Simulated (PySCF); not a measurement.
titanium atom (Ti), triplet.

PySCF was given this input:
```python
from pyscf import gto, scf

mol = gto.Mole()
mol.atom = '''
    Ti    0.00000000    0.00000000    0.00000000
'''
mol.basis = 'aug-cc-pvdz'
mol.spin = 2
mol.verbose = 3
mol.build()

mf = scf.UHF(mol)
mf.kernel()
mf.analyze()
```

What does this run give for the number of basis functions, HOMO energy, total energy, <S^2>?


* **number of basis functions**: 59
* **HOMO energy**: -5.73 eV
* **total energy**: -848.3989 Eh
* **<S^2>**: 2.010

These values belong to the state on which the SCF converged, which isn't shown to be the lowest.
